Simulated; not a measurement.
Results of a calculation; reference values are marked as such.
Task: Coulomb parameter of the 3d shell of the nickel ion Ni+ in the model configuration [Ar] 3d8 4p1, as a second difference U = [E(n + 1) + E(n - 1) - 2 E(n)] / (1)^2 with all orbitals relaxed. "Bare": the charge of the atom changes with n. "Screened": the 4p shell takes up the change at fixed total charge, which measures U(3d,3d) + U(4p,4p) - 2 U(3d,4p). Code: a radial shooting solver on a logarithmic mesh with Libxc functionals. Model: scalar-relativistic Kohn-Sham, PBE, spin-unpolarised, spherical densities, point nucleus. Estimate both.

Result: U(bare) = 15.005 eV, U(screened by 4p) = 5.194 eV, against the Slater integral F0(3d,3d) = 25.961 eV with frozen orbitals.

Run times: 5 timed runs behind this needed 0.09 to 0.11 s of wall time each (median 0.1 s), on one thread (processor not recorded).
